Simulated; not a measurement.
Input (RI-MP2/def2-QZVPPD): A basis named .json is the Basis Set Exchange file of that set.

Input:
```yaml
crystal:
  periodic: [false, false, false]
  atoms:
    - {symbol: Be, position_ang: [-0.00000000, -0.00000000, -1.39842396]}
    - {symbol: Cl, position_ang: [0.00000000, 0.00000000, 0.32904093]}
basis:
  gaussian:
    orbitals: def2-QZVPPD.json
    fitting: {mean_field: def2-universal-jkfit, correlation: def2-QZVPPD-RIFIT.json}
total_charge: 1
magnetization: {spin_polarized: true, initial_magnetization: 2}
correlation: {method: mp2, electrons: outside_noble_gas}
```

End of the output:

```
WARN dft: RAYON_NUM_THREADS=1 ignored (pool sized by the plan → 1); use --threads N
Functional definition: HF
integrals: 0.03 GiB planned
179 factors; integrals over basis functions are off by at most 5.7e0 eV
284 factors; integrals over basis functions are off by at most 3.4e0 eV
mean field: 0.16 GiB planned
mean field evaluation 1: about -12890.7821 eV, gradient 1.2e1 eV
mean field evaluation 2: about -12891.7420 eV, gradient 4.2e0 eV
mean field evaluation 4: about -12891.9399 eV, gradient 5.3e-1 eV
mean field evaluation 8: about -12890.8880 eV, gradient 1.1e1 eV
mean field -12891.94523100 eV, -473.7702487651 hartree, gradient 1.6e-6 eV, S^2 2.010369; 2 other end points of the search recorded, 0 dependent functions left out
6 core orbitals not correlated
reference -12891.94523100 eV, -473.7702487651 hartree; 5, 3 occupied and 104, 106 virtual orbitals, 284 factors
second order -4.94682867 eV of doubles, -0.00000000 eV of singles
Total energy: -12896.89205967 eV, -473.9520413655 hartree
```
